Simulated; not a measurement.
I, 53 electrons, occupied as [Kr] 4d10 5s2 5p5. All-electron calculation, non-relativistic Kohn-Sham, r2SCAN, spin-polarised, spherical densities, point nucleus; open shells are filled with parallel spins first (spin-orbit coupling, left out, can overturn this in heavy ions); meta-GGA in the generalised Kohn-Sham scheme; relativity is left out, which matters for an element this heavy. Program: a radial shooting solver on a logarithmic mesh with Libxc functionals.

Local quantities along the radius. ELF = 1/(1 + alpha^2) is the electron localisation function; alpha = (tau - tau_W)/tau_unif compares the Pauli kinetic energy density with that of the uniform gas (summed over spins); r v_xc is r times the local exchange-correlation potential of spin up (hartree bohr, multiplicative part alone).

r (bohr)    ELF    alpha    r v_xc
0.001456  1.000  0.02124   -0.1080
0.001681  1.000  0.02193   -0.1192
0.001941  0.999  0.02276   -0.1318
0.002242  0.999  0.02376   -0.1462
0.002589  0.999  0.02497   -0.1623
0.00299   0.999  0.02644   -0.1805
0.003453  0.999  0.02825   -0.2009
0.003988  0.999  0.03050   -0.2236
0.004606  0.999  0.03333   -0.2487
0.005319  0.999  0.03693   -0.2763
0.006143  0.998  0.04158   -0.3065
0.007095  0.998  0.04768   -0.3392
0.008194  0.997  0.05586   -0.3742
0.009463  0.996  0.06705   -0.4115
0.01093   0.993  0.08273   -0.4507
0.01262   0.989   0.1053   -0.4918
0.01458   0.981   0.1387   -0.5345
0.01683   0.965   0.1895   -0.5790
0.01944   0.933   0.2684   -0.6240
0.02245   0.867   0.3922   -0.6614
0.02593   0.746   0.5831   -0.6645
0.02995   0.577   0.8564   -0.6116
0.03458   0.417    1.181   -0.5762
0.03994   0.328    1.432   -0.6257
0.04613   0.324    1.445   -0.7065
0.05327   0.401    1.222   -0.7355
0.06152   0.535   0.9316   -0.8828
0.07105   0.663   0.7136   -0.9893
0.08205   0.733   0.6033    -1.054
0.09552   0.733   0.6035    -1.088
0.1103    0.652   0.7308    -1.092
0.1274    0.497    1.007    -1.028
0.1471    0.359    1.336    -1.018
0.1699    0.341    1.391   -0.9772
0.1962    0.456    1.091    -1.212
0.2266    0.628   0.7698    -1.394
0.2617    0.739   0.5945    -1.466
0.3023    0.758   0.5652    -1.431
0.3491    0.657   0.7233    -1.362
0.4032    0.383    1.270    -1.020
0.4656    0.189    2.074    -1.025
0.5377    0.260    1.688   -0.9948
0.621     0.563   0.8807    -1.394
0.7172    0.751   0.5752    -1.523
0.8283    0.775   0.5386    -1.478
0.9566    0.696   0.6603    -1.425
1.105     0.509   0.9815    -1.196
1.276     0.297    1.539    -1.025
1.473     0.230    1.831    -1.027
1.702     0.361    1.332    -1.144
1.965     0.619   0.7844    -1.121
2.27      0.775   0.5387    -1.141
2.621     0.807   0.4890    -1.112
3.027     0.763   0.5577    -1.050
3.496     0.645   0.7423   -0.9431
4.037     0.447    1.113   -0.6841
4.663     0.223    1.869   -0.1792
5.385     0.075    3.511   -0.1348
6.219     0.018    7.317   -0.1872
7.182     0.003    17.25   -0.1389
8.295     0.000    47.08  -0.08016

On this mesh the ELF has minima near r = 0.046, 0.17, 0.47, 1.5 bohr, which separate the shells, and maxima near 0.082 (0.73), 0.30 (0.76), 0.83 (0.78), 2.6 (0.81).

The calculation behind this needed 0.19 s of wall time on one thread (processor not recorded).
